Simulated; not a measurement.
Total energies of closo-1,5-C2B3 (C2H5B3) from the program at PBE-D4/def2-TZVP, gas phase (1 Eh = 27.2114 eV = 2625.5 kJ/mol). The reference geometry is relaxed at PBE0-D4/def2-SVP.

Cartesian coordinates in Å:
```
B -0.5124 -0.9324 -0.0357
B 0.0402 0.6187 -0.8654
C 0.9555 -0.5128 -0.3222
C -0.9555 0.5128 0.3222
B 0.4722 0.3137 0.9011
H -1.0890 -1.9815 -0.0758
H 0.0855 1.3148 -1.8390
H 1.8716 -1.0045 -0.6311
H -1.8716 1.0045 0.6311
H 1.0035 0.6667 1.9148
```

```json
{"state": "charge 0 singlet", "geometry": "reference", "energy (Eh)": "-153.59142"}
{"state": "charge 1 doublet", "geometry": "reference", "energy (Eh)": "-153.19293"}
{"state": "charge 1 doublet", "geometry": "relaxed at PBE0-D4/def2-SVP", "energy (Eh)": "-153.20640"}
{"state": "free B atom (doublet)", "geometry": "–", "energy (Eh)": "-24.61008"}
{"state": "free C atom (triplet)", "geometry": "–", "energy (Eh)": "-37.79597"}
{"state": "free H atom (doublet)", "geometry": "–", "energy (Eh)": "-0.49962"}
```

(1) Work out the vertical ionisation energy to the doublet.

(2) How much does the charge 1 doublet relax, and what is the adiabatic ionisation energy?

(3) What is the binding energy per atom against free atoms?

(1) E(charge 1 doublet) − E(charge 0 singlet) = -153.19293 − (-153.59142) = 0.39849 Eh = 10.84 eV. For comparison, −ε of the highest occupied level is 7.51 eV at this level, 3.33 eV less.

(2) Relaxation: -153.19293 − (-153.20640) = 0.01347 Eh = 0.37 eV. Adiabatic ionisation energy: 0.38502 Eh = 10.48 eV, without zero-point energy. 

(3) Atoms: 3 × (-24.61008) + 2 × (-37.79597) + 5 × (-0.49962) = -151.92028 Eh. Binding: -151.92028 − (-153.59142) = 1.67114 Eh = 45.47 eV, or 4.55 eV for each of 10 atoms (no zero-point energy, no counterpoise term).

Run times: 3 timed runs behind this (PBE-D4/def2-TZVP single point; inputs of 10 atoms) took 4.5 to 16 s of wall time each, on 2 threads of Arm Neoverse N1. Launch command: `dft run in.yaml --threads 2 --pin off --events-out ev --progress --plain --max-ram 4352MiB`. The hosts were shared with other jobs. The program was a development build.
